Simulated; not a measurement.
System: C₄H₁₂Zr, charge 0, multiplicity 1. 
Geometry from a B3LYP-D3(BJ)/def2-TZVP optimisation:
```
Zr
C 1 2.2305
H 2 1.0962 1 111.19
H 2 1.0962 3 107.70 1 122.05
H 2 1.0962 3 107.70 4 115.89
C 1 2.2305 2 109.47 3 120.11
H 6 1.0962 1 111.21 2 -120.83
H 6 1.0962 7 107.70 1 -122.06
H 6 1.0962 7 107.70 8 -115.90
C 1 2.2305 2 109.47 3 -119.89
H 10 1.0962 1 111.21 2 -120.83
H 10 1.0962 11 107.70 1 -122.06
H 10 1.0962 11 107.70 12 -115.90
C 1 2.2305 2 109.47 3 0.11
H 14 1.0962 1 111.21 2 -120.83
H 14 1.0962 15 107.70 1 -122.06
H 14 1.0962 15 107.70 16 -115.90
```
Charge 0, spin multiplicity 1.

Total electronic energies in hartree. Cores are frozen in the correlated levels unless marked. Spin-orbit coupling is left out. Frozen are the shells of the preceding noble gas and the d and f shells that filled before the atom's block. Past Kr the def2 sets carry scalar-relativistic core potentials. STO-3G rows are all-electron and non-relativistic. Basis-set limits of correlation are two-point, X^-3; Hartree-Fock from the larger set. The bracket is a focal-point correction in the basis named.

| level | program | energy (Eh) |
|---|---|---|
| HF/def2-QZVPP | unnamed code | -205.04583 |
| PBE0/def2-TZVPD | unnamed code | -206.52837 |
| BHLYP/def2-TZVPD | unnamed code | (withheld) |
| r2SCAN0/def2-TZVPD | unnamed code | (withheld) |
| CAM-B3LYP-D4/def2-TZVPD | unnamed code + dftd4 | (withheld) |
| B2PLYP-D4/def2-TZVPD | unnamed code + dftd4 | -206.42296 |
| MP2/STO-3G | unnamed code | -3660.13383 |
| MP2/def2-QZVPP | unnamed code | -205.95127 |
| MP2/def2-QZVPPD | unnamed code | -205.95200 |
| RI-MP2/CBS(def2-TZVPP,def2-QZVPP) | unnamed code | -205.9878 |
| SCS-MP2/def2-QZVPP | unnamed code | -205.96855 |
| CCSD(T)/def2-TZVPP | unnamed code | -205.98648 |
| CCSD(T)/def2-TZVPPD | unnamed code | -205.99059 |
| RI-MP2/CBS(def2-TZVPP,def2-QZVPP)+[CCSD(T)-MP2]/def2-QZVPP | unnamed code | -206.0786 |
| CCSD(T)/CBS(def2-TZVPPD,def2-QZVPPD) | unnamed code | -206.0723 |

Question: Complete the blanks.

Answer: 
- BHLYP/def2-TZVPD, energy (Eh): -206.54278
- r2SCAN0/def2-TZVPD, energy (Eh): -206.61498
- CAM-B3LYP-D4/def2-TZVPD, energy (Eh): -206.61371
